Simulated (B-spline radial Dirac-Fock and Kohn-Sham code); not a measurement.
## Atomic californium: differential elastic cross section for electrons at 301 eV

The computed values come from a B-spline atomic structure program: relativistic (Dirac) partial waves in the static field of the Dirac-Fock atom with Furness-McCarthy exchange, without polarisation or absorption potentials.

The run's input, task.json:

```json
{"items": [{
  "Z": 98,
  "q": 0,
  "cfg": [[1, 0, 2], [2, 0, 2], [2, 1, 6], [3, 0, 2], [3, 1, 6], [3, 2, 10], [4, 0, 2], [4, 1, 6], [4, 2, 10], [4, 3, 14], [5, 0, 2], [5, 1, 6], [5, 2, 10], [5, 3, 10], [6, 0, 2], [6, 1, 6], [7, 0, 2]],
  "A": 251,
  "rrms": 5.8435,
  "do": "elastic",
  "energies": [[301.0, 0]],
  "theta": [0, 0.5, 1, 2, 4, 8, 12, 16, 24, 32, 45, 60, 75, 90, 105, 120, 135, 150, 165, 180]
}]}
```

Command: `python xray2_run.py task.json out`

```tsv
θ (°)	dσ/dΩ (a₀²/sr)	Sherman function
0	157	0.000
0.5	156	0.000
1	153	-0.001
2	142	-0.001
4	107	-0.003
8	40.0	-0.009
12	12.2	-0.022
16	5.68	-0.013
24	4.87	0.054
32	3.24	0.107
45	0.117	0.254
60	1.24	-0.163
75	0.752	-0.054
90	0.0824	0.613
105	0.223	-0.064
120	0.155	-0.344
135	0.435	-0.064
150	0.0391	-0.004
165	0.625	0.005
180	1.68	0.000
```

The total elastic cross section is 16.5 a₀², the first transport cross section 4.84 a₀² and the second, weighted with (3/2) sin²θ, 6.65 a₀². The mean deflection is ⟨1 − cos θ⟩ = 0.293, and 9.3 % of the collisions scatter beyond 90°.

On this grid of angles the cross section has minima near 45°, 90°, 120°, 150°, from interference among the few low partial waves with large phase shifts.
